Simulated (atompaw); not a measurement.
selenium (Se) PAW (atompaw): all-electron and pseudo phase curves

atompaw 4.2.0.5 input, output lines left out:

```
Se 34
GGA-PBESOL scalarrelativistic loggrid 1500 logderivrange -3 5 201
4 4 3 0 0 0
4 1 4
0 0 0
c
c
c
v
c
c
v
c
2
1.50 1.10 1.25 1.25
y
3.95
n
y
1.25
n
y
-0.1
n
custom polynom2 7 10 vanderbiltortho besselshape
3 1 troulliermartins
1.50
1.30
1.50
1.50
1.50
```

The phase is arctan(r·u′/u) with u = r·R(r), unwrapped; energies in Ry, scanned from -3 to 5 Ry. A pole is an energy at which the radial function vanishes at the test radius. The pseudo phase is shifted by a multiple of π to meet the all-electron one at the reference energy, and phase errors are pseudo minus all-electron; the curves can meet again beyond the range given. Levels narrower than the energy grid can be missing from the lists of poles. Where the grid stepped over a known ghost or core level, its pole and its step of π were put in at the level’s energy.

| channel | radius (bohr) | reference energy (Ry) | poles, all-electron | poles, pseudo | unbroken range about the reference energy with phases within 0.05 rad | phase error 1 Ry above the reference energy (rad) |
| --- | --- | --- | --- | --- | --- | --- |
| s | 1.50 | -1.27 | none | -1.48 | above -1.4 | +0.001 |
| p | 1.50 | -0.48 | none | none | the whole range | +0.000 |
| d | 1.50 | -0.10 | none | 3.70 | -2.3 to 1.0 | -0.032 |

Note: ghost states, extra bound levels that the all-electron valence spectrum of the same l lacks: p at -96.1 eV, s at -20.1 eV. A true bound ghost makes a file unfit for plane-wave use.

Phases in the s channel:

```csv
E (Ry),all-electron,pseudo
-3.00,0.860,3.999
-2.76,0.796,3.936
-2.52,0.721,3.860
-2.28,0.629,3.769
-2.04,0.520,3.659
-1.80,0.388,3.528
-1.56,0.234,3.373
-1.32,0.060,0.060
-1.08,-0.126,-0.126
-0.84,-0.313,-0.313
-0.60,-0.489,-0.488
-0.36,-0.645,-0.644
-0.12,-0.778,-0.778
0.12,-0.890,-0.889
0.36,-0.983,-0.982
0.60,-1.060,-1.060
0.84,-1.125,-1.124
1.08,-1.179,-1.179
1.32,-1.226,-1.225
1.56,-1.265,-1.265
1.80,-1.300,-1.300
2.04,-1.330,-1.330
2.28,-1.357,-1.357
2.52,-1.381,-1.381
2.76,-1.402,-1.402
3.00,-1.422,-1.422
3.24,-1.439,-1.439
3.48,-1.455,-1.455
3.72,-1.470,-1.470
3.96,-1.483,-1.483
4.20,-1.496,-1.496
4.44,-1.508,-1.508
4.68,-1.519,-1.519
4.92,-1.529,-1.529
```

Time and hardware: the atompaw run behind this needed 8.8 s of wall time on one thread (processor not recorded).
